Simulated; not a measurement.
`C[O][Hf]([NH2])([OH])[OH]` + NH₃ → `[NH2][Hf]([NH2])([OH])[OH]` + CH₃OH  (ligand exchange at the Hf–O bond)

Computed with an electronic-structure code on PBE0-D4/def2-TZVP structures; ΔE is electronic, products minus reactants. CCSD(T)/CBS adds triple-zeta CCSD(T) − MP2 to the extrapolated MP2 energy (def2 sets, frozen cores). This one scheme is used for every species. DFT in def2-TZVPP. HSE06 is defined as in plane-wave codes. Elements past krypton have def2 core potentials. For Hf outer-core shells are correlated without core-valence functions, which leaves a few kJ/mol of doubt a bond. One conformer a species, not always the lowest.

`C[O][Hf]([NH2])([OH])[OH]`:

Cartesian coordinates in Å:
```
C 2.288 0.550 0.563
O 0.968 0.546 0.143
Hf -0.853 0.078 -0.279
N -1.187 -1.902 0.109
O -2.038 1.083 0.877
O -1.134 0.340 -2.178
H 2.952 0.866 -0.250
H 2.426 1.242 1.402
H 2.602 -0.449 0.890
H -1.534 -2.280 0.979
H -1.066 -2.659 -0.547
H -2.417 1.834 1.318
H -1.008 0.751 -3.026
```

NH₃:

```xyz
4

N     0.004   -0.262   -0.103
H     0.935    0.131   -0.040
H    -0.543    0.362   -0.683
H    -0.396   -0.231    0.826
```

`[NH2][Hf]([NH2])([OH])[OH]`:

```xyz
11

N    -1.688    0.619   -0.532
Hf    0.246    0.048   -0.190
N     0.279   -0.902    1.621
O     1.496    1.518    0.014
O     0.691   -1.080   -1.703
H    -2.183    0.507   -1.405
H    -2.298    1.071    0.133
H     0.961   -0.745    2.349
H    -0.367   -1.615    1.928
H     1.779    2.419   -0.096
H     1.084   -1.841   -2.119
```

CH₃OH:

```xyz
6

C     0.061    0.136   -0.323
O     0.071    0.084    1.085
H     0.531    1.077   -0.612
H    -0.956    0.123   -0.735
H     0.633   -0.683   -0.776
H    -0.341   -0.736    1.362
```

```csv
level,ΔE (kJ/mol)
HSE06-D4,73.5
PBE,73.4
```

(1) What does CCSD(T)/CBS give? (Estimate.)

Largest T1 diagnostic among the species: 0.015.

Answers

(1) The calculation gave: +73.9 kJ/mol. The listed levels differ from it by -0.4, -0.5 kJ/mol.

At CCSD(T), def2-SVP lies +12.4 kJ/mol from the extrapolated value and def2-TZVPP +2.3 kJ/mol. Leaving LDA and LC-ωPBE aside and taking each functional with its dispersion term where it has one, the values, not all of them listed here, spread over 6.6 kJ/mol, from revPBE-D4 to B97M-V.

CCSD(T)/CBS has its own doubt, a few kJ/mol and more with outer-core shells, so smaller differences from it don't rank the levels.

Wall-clock times of runs on species here (4 to 13 atoms): CCSD(T)/def2-SVP single point (4 runs), 0.51 to 6 s each on 2 to 4 threads, plus one NVIDIA H100 GPU for one of the runs; PBE-D4/def2-TZVPP single point (4 runs), 1.1 to 2.6 s each on 2 to 4 threads, plus one NVIDIA H100 GPU for one of the runs; B97M-V/def2-TZVPP single point (4 runs), 1.2 to 4.9 s each on 2 to 4 threads, plus one NVIDIA H100 GPU for one of the runs; PBE0-D4/def2-TZVP vibrational analysis (4 runs), 7.5 s to 2.5 min each on 2 to 4 threads, plus one NVIDIA H100 GPU for one of the runs. They ran on AMD EPYC 7R13 or Intel Xeon 6975P-C (where recorded). Some hosts and some GPUs were shared, so the times are rough. The program was a development build.
